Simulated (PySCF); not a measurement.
# Two-component Hartree-Fock for Fr(50+) (francium, charge +50)

Start: [Kr] 4d1; 4d5/2 filled at m_j = +5/2. Calculated with PySCF 2.14 in an uncontracted even-tempered set (16 s from 7.4 bohr⁻², ratio 2.8; 14 p from 9.6 bohr⁻², ratio 2.8; 9 d from 9.6 bohr⁻², ratio 2.8; 3 f from 34 bohr⁻², ratio 3): generalised Hartree-Fock with the X2C-1e Hamiltonian and a Gaussian nucleus; one run each with spin-orbit coupling (SO) screened by Boettger's factors, then bare. This is a chosen level, not necessarily the ground level.

| spinor shell | electrons | ε, screened SO (eV) | ε, bare SO (eV) | weight of nominal j (bare SO) | rms radius, bare SO (bohr) |
| --- | --- | --- | --- | --- | --- |
| 1s1/2 | 2 | -104311.7 | -104308.6 | 1.000 | 0.0166 |
| 2s1/2 | 2 | -21384.4 | -21383.4 | 1.000 | 0.0671 |
| 2p1/2 | 2 | -20659.7 | -20724.1 | 1.000 | 0.0563 |
| 2p3/2 | 4 | -17743.7 | -17726.2 | 1.000 | 0.0654 |
| 3s1/2 | 2 | -7225.1 | -7224.8 | 1.000 | 0.169 |
| 3p1/2 | 2 | -6905.0 | -6919.9 | 1.000 | 0.161 |
| 3p3/2 | 4 | -6210.7 | -6206.5 | 1.000 | 0.178 |
| 3d3/2 | 4 | -5710.4 | -5722.3 | 1.000 | 0.154 |
| 3d5/2 | 6 | -5567.0 | -5559.7 | 1.000 | 0.159 |
| 4s1/2 | 2 | -3338.7 | -3338.6 | 1.000 | 0.355 |
| 4p1/2 | 2 | -3196.3 | -3201.1 | 1.000 | 0.347 |
| 4p3/2 | 4 | -2974.9 | -2973.5 | 1.000 | 0.374 |
| 4d5/2 | 1 | -2729.1 | -2726.7 | 1.000 | 0.364 |

```tsv
quantity	screened SO	bare SO
E (hartree)	-22474.82449	-22477.97447
M_J	5/2	5/2
⟨J²⟩	8.751	8.751
⟨L²⟩	6.168	6.178
⟨S²⟩	0.917	0.928
```

Each row is a mean over spinors that exchange with the open shell spreads, by up to 17.695 eV (4p3/2).

Breit and QED terms are absent; they matter most for the inner s and p1/2 levels.

Densities and radii are taken from the X2C orbitals without a picture-change correction, which distorts them close to the nucleus.
